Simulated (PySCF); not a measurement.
A mixed set of molecules. Computed with PySCF 2.14.0, density-fitted response routines, TDDFT B3LYP/def2-SVPD, vertical, gas phase, core orbitals frozen in the response. Geometries: GFN2-xTB; one conformer of each isolated species. Triplets are in the Tamm–Dancoff approximation. 'Strongest' means the level of largest summed f among the lowest 8 singlets; it needn't be the same kind of state in each.

Question: Rank by computed lowest singlet excitation energy, lowest first.
A. `Cc1cc(Cl)no1`
B. `Cc1cp(C)cc1F`
C. `Cc1cc(C)c(F)[pH]1`
D. `ClC1=CSN=N1`
E. `C#C[SiH2][C@H]([SiH3])C=C`
F. `N#CCCC(=O)Cl`
G. `C=CC1=C(F)CPC1`
H. `FC(CCC(=O)F)(F)F`

Answer: D (4.06 eV), C (4.31 eV), B (4.54 eV), G (5.05 eV), F (5.17 eV), E (5.72 eV), H (6.11 eV), A (6.34 eV).

```csv
SMILES,S1 (eV),T1 (eV),f (S1),LUMO (eV),strongest (eV),HOMO (eV),S1 mainly
Clc1csnn1,4.06,3.36,0.001,-2.22,5.66,-7.65,H→L (100%)
Cc1cc(C)c(F)[pH]1,4.31,2.87,0.045,-1.17,5.35,-6.07,H→L (95%)
Cc1cp(C)cc1F,4.54,3.06,0.035,-1.39,4.69,-6.49,H→L (95%)
C=CC1=C(F)CPC1,5.05,3.15,0.135,-1.09,5.44,-6.36,H→L (56%)
N#CCCC(=O)Cl,5.17,4.66,0.000,-1.88,7.60,-8.84,H→L (97%)
C#C[SiH2][C@H]([SiH3])C=C,5.72,4.23,0.027,-0.46,6.27,-6.90,H→L+1 (50%)
O=C(F)CCC(F)(F)F,6.11,5.53,0.001,-1.21,8.65,-9.25,H→L (98%)
Cc1cc(Cl)no1,6.34,4.22,0.006,-0.91,6.40,-7.53,H-2→L (97%)
```

H and L stand for HOMO and LUMO.

Mean S1 by what the SMILES shows (count): a double or triple bond but no aromatic ring 5.51 eV (4); an aromatic ring 4.82 eV (4).

- `Clc1csnn1`: Löwdin shares by element: HOMO nitrogen 73%, sulfur 14%, carbon 8% or more; LUMO nitrogen 41%, sulfur 26%, carbon 22% or more.
- `Cc1cc(C)c(F)[pH]1`: Löwdin shares by element: HOMO carbon 74% or more (atoms not listed hold the other 26%); LUMO carbon 48% or more, phosphorus 15% (atoms not listed hold the other 37%).
- `Cc1cp(C)cc1F`: Löwdin shares by element: HOMO carbon 79% or more (atoms not listed hold the other 21%); LUMO carbon 62% or more (atoms not listed hold the other 38%).
- `C=CC1=C(F)CPC1`: Löwdin shares by element: HOMO carbon 71% or more (atoms not listed hold the other 29%); LUMO carbon 75% or more (atoms not listed hold the other 25%).
- `N#CCCC(=O)Cl`: S1 has the pattern of n→π* at C=O.
- `C#C[SiH2][C@H]([SiH3])C=C`: Löwdin shares by element: HOMO carbon 73% or more, silicon 6% or more (atoms not listed hold the other 21%); LUMO carbon 43% or more, silicon 14% or more (atoms not listed hold the other 43%).
- `O=C(F)CCC(F)(F)F`: Löwdin shares by element: HOMO oxygen 67%, carbon 18% or more, fluorine 10% or more; LUMO carbon 48% or more, oxygen 32%, fluorine 10% or more.
- `Cc1cc(Cl)no1`: Löwdin shares by element: HOMO carbon 42% or more, nitrogen 33% (atoms not listed hold the other 24%); LUMO carbon 38% or more, nitrogen 22%, oxygen 16% (atoms not listed hold the other 24%).

Run times: 8 timed runs behind this (TDDFT B3LYP/def2-SVPD; inputs of 7 to 17 atoms) needed 15 s to 2 min of wall time each (median 71 s), on one thread of Arm Neoverse V1 (where recorded). Some hosts were shared with other jobs.
